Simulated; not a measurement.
Reactions of FH4HfNO2, SMILES `[NH2][Hf]([OH])([OH])[F]`.

Isolated molecules relaxed with PBE0-D4/def2-TZVP; ΔE leaves out vibrations. CBS: MP2 limit from def2 TZ/QZ plus the TZ coupled-cluster correction, frozen cores. This one scheme is used for every species. Functionals use def2-TZVPP. B3LYP here is the variant with VWN-RPA as its local correlation; programs differ in this. Elements past krypton have def2 core potentials. For Hf, I, Se outer-core shells are correlated without core-valence functions, which leaves a few kJ/mol of doubt a bond. Scalar relativity is left out up to krypton. Each species was taken in one conformer, which may not be the lowest.

```tsv
reaction	CCSD(T)/CBS(def2) (kJ/mol)
`[NH2][Hf]([OH])([OH])[F]` + NH₃ → `[NH2][Hf]([NH2])([OH])[F]` + H₂O	67
`[NH2][Hf]([OH])([OH])[F]` + `N=C=O` → `O=C=[N][Hf]([OH])([OH])[F]` + NH₃	-80
`[NH2][Hf]([OH])([OH])[F]` + HCl → `[NH2][Hf]([OH])([F])[Cl]` + H₂O	?
`[NH2][Hf]([OH])([OH])[F]` + `CCNC` → `CC[N](C)[Hf]([OH])([OH])[F]` + NH₃	-2
`[NH2][Hf]([OH])([OH])[F]` + CH₃OH → `C[O][Hf]([NH2])([OH])[OH]` + H–F	?
`[NH2][Hf]([OH])([OH])[F]` + H₂O → `[NH2][Hf]([OH])([OH])[OH]` + H–F	55
`[NH2][Hf]([OH])([OH])[F]` + H–F → `[OH][Hf]([OH])([F])[F]` + NH₃	-115
`[NH2][Hf]([OH])([OH])[F]` + HI → `[OH][Hf]([OH])([F])[I]` + NH₃	?
`[NH2][Hf]([OH])([OH])[F]` + H₂Se → `[OH][Hf]([OH])([F])[SeH]` + NH₃	-47
`[NH2][Hf]([OH])([OH])[F]` + NH₃ → `[NH2][Hf]([NH2])([OH])[OH]` + H–F	119
```

Problem. Fill in the missing values. (Estimate.)

Solution. The calculation gave: `[NH2][Hf]([OH])([OH])[F]` + HCl → `[NH2][Hf]([OH])([F])[Cl]` + H₂O: -41.8 kJ/mol; `[NH2][Hf]([OH])([OH])[F]` + CH₃OH → `C[O][Hf]([NH2])([OH])[OH]` + H–F: +44.7 kJ/mol; `[NH2][Hf]([OH])([OH])[F]` + HI → `[OH][Hf]([OH])([F])[I]` + NH₃: -99.1 kJ/mol.

Largest T1 diagnostic: 0.018, for `N=C=O`.

Wall times of runs on species here (2 to 18 atoms): PBE0-D4/def2-TZVPP single point (20 runs), 0.15 to 8 s each on 2 to 4 threads, plus one NVIDIA H100 GPU for 2 of the runs; PBE0-D4/def2-TZVP vibrational analysis (18 runs), 0.8 s to 2.7 min each on 2 to 4 threads, plus one NVIDIA H100 GPU for one of the runs. They ran on various AMD EPYC, Arm Neoverse and Intel Xeon processors (where recorded). Some hosts and some GPUs were shared, and the program was a development build.
